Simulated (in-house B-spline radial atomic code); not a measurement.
The outermost shell (largest non-relativistic mean radius) with and without relativity; Dirac values are averaged over j. Computed with a B-spline radial code for spherical atoms: non-relativistic Hartree-Fock and Dirac-Hartree-Fock, averages of the configuration (point nuclei without relativity, finite nuclei with it).

```
 ion  configuration  outermost shell  radius non-relativistic (bohr)  radius Dirac (bohr)  radius change (%)  level non-relativistic (eV)  level Dirac (eV)  spin-orbit splitting (eV)
Co4+       [Ar] 3d5               3d                         0.86909                0.872            0.33485                      -78.240           -77.812                    0.23933
Rh4+       [Kr] 4d5               4d                          1.2962               1.3052            0.69613                      -62.916           -62.191                    0.52466
Ir4+  [Xe] 4f14 5d5               5d                          1.4585               1.4767              1.242                      -58.582           -57.064                     1.5086
Mt4+  [Rn] 5f14 6d5               6d                          1.6627               1.7004             2.2625                      -54.164           -51.588                     2.6081
```

Run times: 8 timed runs behind this needed 0.04 to 2.1 s of wall time each (median 0.67 s), on one thread (processor not recorded).
